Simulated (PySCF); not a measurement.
## Broadened absorption spectrum of PhCH2CHF2

PhCH2CHF2, C8H8F2.
SMILES: `FC(F)Cc1ccccc1`

The calculation used TDDFT CAM-B3LYP/def2-SVPD, vertical, gas phase, core orbitals frozen in the response (PySCF). Geometry: PBE0-D3(BJ)/def2-SVP, one conformer, isolated molecule. Torsions of this conformer, `[F:1][CH:2]([F:3])[CH2:4][c:5]1[cH:6][cH:7][cH:8][cH:9][cH:10]1`: F1–C2–C4–C5 66°, C2–C4–C5–C6 106°.

Each state is given a Gaussian of 0.5 eV full width at half maximum, with ε(max) = 2.175×10⁸ f / Δν̃ (Δν̃ the width in cm⁻¹). The width is an assumption, not a result. The curve ends short of the highest state used, and states not computed would add to its high-energy end.

```tsv
λ (nm)	ε (L mol⁻¹ cm⁻¹)
169.0	21196
171.7	40250
174.5	59191
177.2	66019
180.0	57280
182.7	39781
185.5	21956
188.2	10263
191.0	4004
193.7	1598
196.5	889
199.2	832
202.0	893
204.7	880
207.5	759
210.2	579
213.0	386
215.7	234
218.5	126
221.2	64
224.0	30
226.7	14
229.5	7
232.2	4
235.0	3
237.7	2
240.5	1
243.3	1
246.0	1
248.8	0
251.5	0
254.3	0
257.0	0
259.8	0
262.5	0
265.3	0
```

(1) Locate the maxima and give the states behind the curve.

(2) Does any computed singlet lie in the visible range?

(3) On this curve, what absorbance would a 10⁻⁴ mol/L sample give at 222 nm over a 1 cm path?

(4) Coming from long wavelengths, where does ε first pass 100 L mol⁻¹ cm⁻¹?

## Answers

(1) 203 nm (6.11 eV), ε about 900, made up of S2 (99%); 177 nm (7.00 eV), ε about 66000, made up of S3 (42%) and S4 (54%) (ε in L mol⁻¹ cm⁻¹; maxima over ε = 5, shares over 10%). The states used: S1 5.42 eV (f 0.0001); S2 6.10 eV (f 0.017); S3 6.98 eV (f 0.521); S4 7.01 eV (f 0.666); S5 7.20 eV (f 0.054); S6 7.29 eV (f 0.015); S7 7.79 eV (f 0.038); S8 7.85 eV (f 0.0018); S9 7.92 eV (f 0.019); S10 7.94 eV (f 0.0012).

(2) No computed singlet lies in the visible range (380 to 750 nm); the lowest, at 229 nm, stands 2.16 eV above its violet end (3.26 eV).

(3) 222 nm is 5.585 eV, where ε is about 51 L mol⁻¹ cm⁻¹, so A = ε c l ≈ 0.0051 (Beer–Lambert, with the gas-phase spectrum and the assumed width).

(4) At about 219 nm (5.65 eV), 0.23 eV above S1.

All these states lie below the vertical ionisation energy of 9.25 eV (ΔSCF).

The TDDFT CAM-B3LYP/def2-SVPD run behind this (18 atoms in its input) took 4.7 min (wall time) on one thread (processor not recorded).
